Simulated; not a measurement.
`C[SiH](C)[SiH2]F` + HBr → `C[SiH](C)Br` + `F[SiH3]` at 600 K and 1 bar (cleavage of the Si–Si bond).

Calculated with an electronic-structure code (gas phase, PBE0-D4/def2-TZVP geometries, no zero-point term in ΔE). CBS: MP2 limit from def2 TZ/QZ plus the TZ coupled-cluster correction, frozen cores. This one scheme is used for every species. For Br outer-core shells are correlated without core-valence functions, which leaves a few kJ/mol of doubt a bond. Scalar relativity is left out up to krypton. Each species was taken in one conformer, which may not be the lowest.

```
           species  CCSD(T)/CBS energy (Eh)  H − E (kJ/mol)  S (J/(mol·K))
`C[SiH](C)[SiH2]F`               -759.55313           348.3          508.9
               HBr              -2573.91920            33.5          219.1
     `C[SiH](C)Br`              -2942.79434           280.1          437.9
         `F[SiH3]`               -390.72345           101.0          280.0
```

H − E and S are ideal-gas, rigid-rotor, harmonic terms from PBE0-D4/def2-TZVP, for one conformer and one mirror image of each species. 1 Eh = 2625.50 kJ/mol, R = 8.31446 J/(mol·K).

Q: By hand: ΔE, ΔH, ΔS and ΔG.

A: ΔE = (-2942.79434) + (-390.72345) − (-759.55313) − (-2573.91920) = -0.04546 Eh = -119.4 kJ/mol. Δ(H − E) = 280.1 + 101.0 − 348.3 − 33.5 = -0.7, so ΔH = -120.1 kJ/mol. ΔS = 437.9 + 280.0 − 508.9 − 219.1 = -10.1 J/(mol·K). ΔG = -120.1 − 600 × (-10.1)/1000 = -114.0 kJ/mol.

Q: By hand: the equilibrium constant, and the temperature at which ΔG would vanish if ΔH and ΔS stayed fixed.

A: log₁₀ K = −ΔG/(RT ln 10) = 9.9. ΔG = 0 at ΔH/ΔS = 11891 K, far beyond where these terms or the molecules hold.

The number of gas molecules stays the same, so ΔS is small and ΔH decides. A doubt of 5 kJ/mol in ΔE shifts log₁₀ K by 0.4 here. Other conformers and mirror images would add mixing entropy, several J/(mol·K) or more a flexible species. Modes under 60 cm⁻¹, often nearly free rotors, make the harmonic entropy too high. These are equilibria of isolated gas molecules and say nothing of rates. Largest T1 diagnostic: 0.011 (customary marks: 0.02 for closed shells, 0.045 for open ones).

Wall-clock times of runs on species here (2 to 14 atoms): PBE0-D4/def2-TZVP relaxation (4 runs), 2.5 to 58 s each; PBE0-D4/def2-TZVP vibrational analysis (4 runs), 3.5 s to 6.3 min each. They ran on 2 to 4 threads of various AMD EPYC, Arm Neoverse and Intel Xeon processors (where recorded). Some hosts were shared, so the times are rough. The program was a development build.
